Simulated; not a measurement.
Eight cases of atomisation energy with Al to Br (electronic energies, kJ/mol), geometries: B3LYP-D3(BJ)/def2-TZVP. Functionals by the program in def2-TZVPD; columns hold the difference against the high level (AFQMC by cisd_afqmc): A = CCSD(T)/CBS(cc-pVQZ,cc-pV5Z) + [CCSDT(Q) - CCSD(T)]/cc-pVQZ + [CCSDTQ - CCSDT(Q)]/cc-pVDZ; B = CCSD(T)/CBS(cc-pVTZ,cc-pVQZ) + [CCSDT(Q) - CCSD(T)]/cc-pVDZ; C = CCSD(T)/CBS(def2-TZVPP,def2-QZVPP) + [CCSDT(Q) - CCSD(T)]/def2-TZVPP; D = CCSD(T)/CBS(def2-TZVPP,def2-QZVPP) + [CCSDT(Q) - CCSD(T)]/def2-TZVPP + [CCSDTQ - CCSDT(Q)]/def2-SVP. The cases were drawn at random from those of this class that have a high level and all functionals, leaving out states under which another spin lies or may lie. Left out are anions, K, Ca, elements past Kr, ionisation of Li, Na and Mg, pi-pi* triplets of linear molecules and other triplets made from a closed-shell parent. Runs that doubt their state, and full CI more than 15 mEh from coupled cluster, are set aside; a case stays where another high level and all functionals remain. AFQMC serves as high level only in triple zeta or larger, with a steady walk, a bar under 0.8 kcal/mol and agreement with other high levels or trials where they ran; where none ran, an unstable determinant or (outside 3d species) a high T1 diagnostic also bars it, so strongly correlated cases are thinned. No case was kept or dropped by the size of a functional's miss. Each difference is the functional minus the high level; affinities count positive where energy is released, gaps as the second state minus the first. UHF or UKS for unpaired electrons; spin-orbit terms are left out. Correlated methods leave the cores frozen (noble-gas shells, and filled d and f shells in the p block). No relativity. CBS(X,Y): correlation extrapolated as X^-3, Hartree-Fock from the larger set (Q,5: extrapolated as (X+1)exp(-9√X)). A bracket is a step between two methods taken in the basis named. Where a partner has so few electrons that a lower coupled-cluster level is exact, that level stands in. Spin-orbit terms, left out, reach several kcal/mol for Br and I, and more for heavier atoms.

```csv
case,level,value,PBE,B3LYP,r2SCAN
SiNH2Br (SMILES N[Si]Br),C,1595.4,28.2,-15.3,-11.3
"GePH4 (SMILES [GeH2][PH2], doublet)",C,1434.8,-3.7,0.5,14.5
GeHSCl (SMILES [SH][Ge][Cl]),C,1104.1,28.3,-23.7,15.1
GaH2Br (SMILES [GaH2][Br]),A,891.0,-24.9,-32.4,6.7
AlH3Se (SMILES [AlH2][SeH]),D,1236.5,-30.2,-22.8,0.3
"CH5GeO (SMILES C[O][GeH2], doublet)",B,2562.7,22.3,-22.8,7.7
MgSiH4 (SMILES [MgH][SiH3]),D,1353.5,-43.8,-19.6,-0.5
AlHBr2 (SMILES [Br][AlH][Br]),C,1066.4,-27.9,-50.5,6.9
```

Over these rows, PBE: mean -6.5, mean absolute 26.2, median absolute 28.0, largest -43.8; B3LYP: mean -23.3, mean absolute 23.4, median absolute 22.8, largest -50.5; r2SCAN: mean +4.9, mean absolute 7.9, median absolute 7.3, largest +15.1 kJ/mol. PBE lies above in 3 and below in 5 of the eight.
